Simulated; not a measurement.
Values are calculated unless marked as measured or tabulated.
All-electron atom: As V in [Ar] 3d10 4f1 (not the ground configuration).

Code: a radial shooting solver on a logarithmic mesh with Libxc functionals. Model: scalar-relativistic Kohn-Sham, PBE, spin-polarised, spherical densities, point nucleus; open shells are filled with parallel spins first.

Energy parts (eV):
part                       energy
total                  -61372.724
kinetic                 62558.375
electron-nucleus      -146264.312
Hartree                 24566.515
exchange-correlation    -2233.302

Orbitals (lengths in bohr, moments of r in powers of bohr; <r^-3> diverges for s and p1/2):
| orbital | occ. | eigenvalue (eV) | <r^4> | <r^-3> | <r^2> | <1/r> |
|---|---|---|---|---|---|---|
| 1s up | 1 | -11779.83 | 0.00001999 | - | 0.002786 | 33.47 |
| 1s down | 1 | -11779.83 | 0.00001999 | - | 0.002786 | 33.47 |
| 2s up | 1 | -1545.582 | 0.004068 | - | 0.04847 | 7.370 |
| 2s down | 1 | -1545.588 | 0.004068 | - | 0.04847 | 7.370 |
| 2p up | 3 | -1362.624 | 0.002970 | 1107 | 0.03844 | 7.222 |
| 2p down | 3 | -1362.629 | 0.002970 | 1107 | 0.03844 | 7.222 |
| 3s up | 1 | -248.5608 | 0.2694 | - | 0.4107 | 2.388 |
| 3s down | 1 | -248.5560 | 0.2692 | - | 0.4106 | 2.388 |
| 3p up | 3 | -191.8651 | 0.3356 | 153.9 | 0.4436 | 2.237 |
| 3p down | 3 | -191.8545 | 0.3350 | 154.0 | 0.4433 | 2.238 |
| 3d up | 5 | -98.3956 | 0.6466 | 17.32 | 0.5450 | 1.934 |
| 3d down | 5 | -98.3639 | 0.6420 | 17.34 | 0.5435 | 1.935 |
| 4s up | 0 | -61.9718 | 13.81 | - | 3.039 | 0.8129 |
| 4s down | 0 | -61.5675 | 13.13 | - | 2.985 | 0.8180 |
| 4p up | 0 | -49.0644 | 23.32 | 18.60 | 3.917 | 0.7109 |
| 4p down | 0 | -48.4819 | 20.94 | 19.24 | 3.753 | 0.7226 |
| 4f up | 1 | -19.3262 | 260.0 | 0.05970 | 13.23 | 0.3300 |

The highest occupied level is 4f up at -19.326 eV. The configuration is held as typed, so some empty levels lie below it. Spin moment in Bohr magnetons: 1.

Run time: the calculation behind this took 0.25 s of wall time on one thread (processor not recorded).
